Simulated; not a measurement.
Energy difference R1 + R2 → P1 + P2, each structure at its B3LYP-D3(BJ)/def2-SVP stationary point, reached from a drawn start (curvature not checked).
R1: C5H14O2Si (SMILES CCO[SiH](C)OCC), charge 0, multiplicity 1.
P1: C3H9O2Si (SMILES CCO[SiH](C)[O]), charge 0, multiplicity 2.
P2, C2H6 (SMILES CC) (charge 0, multiplicity 1):
```xyz
8

C      0.00000     0.00000     0.76355
C      0.00000     0.00000    -0.76355
H      0.00000     1.02541     1.16795
H     -0.88803    -0.51271     1.16795
H      0.88803    -0.51271     1.16795
H      0.00000    -1.02541    -1.16795
H     -0.88803     0.51271    -1.16795
H      0.88803     0.51271    -1.16795
```
R2: H atom, charge 0, multiplicity 2.

Quantity: the reaction energy.

P less R. No zero-point or thermal terms; singlets are restricted closed shells; open shells are unrestricted. One arrangement of each flexible species, with no search for the lowest.

Correlated levels freeze the cores. CBS: X⁻³ extrapolation of the correlation energy, Hartree–Fock from the larger set.

Codes used: the program. Each number belongs to the level named beside it.

Costs are ratios of core time to PBE/def2-TZVPP (roughly 60 s), for whole runs (searches for the state included, and forces where a run took them) on one shared machine, so rough; each difference counts from -33.4 kJ/mol (MP2/CBS(cc-pV(T+d)Z, cc-pV(Q+d)Z) + ΔCCSD(T)/cc-pV(D+d)Z, a level with limits of its own).

```
level                              basis functions  cost  difference (kJ/mol)
---------------------------------  ---------------  ----  -------------------
SVWN5/def2-TZVPP                               455  ×0.8                 18.7
PBE/def2-TZVPP                                 455    ×1                -19.7
BLYP/def2-TZVPP                                455    ×1                -47.7
MP2/cc-pV(T+d)Z                                445    ×2                 33.0
B3LYP/def2-TZVPP                               455    ×2                -38.1
PBE0/def2-TZVPP                                455    ×2                -15.9
r2SCAN/def2-TZVPP                              455    ×2                -25.2
wB97X-V/def2-TZVPP                             455    ×5                 -7.6
wB97M-V/def2-TZVPP                             455    ×5                 -8.0
MP2/cc-pV(Q+d)Z                                869    ×6                 36.2
MP2/CBS(cc-pV(T+d)Z, cc-pV(Q+d)Z)                -    ×8                 38.5
CCSD(T)/cc-pV(D+d)Z                            191   ×20                -11.9
```

The cheapest listed level whose difference stays within 4.2 kJ/mol: none of those listed.
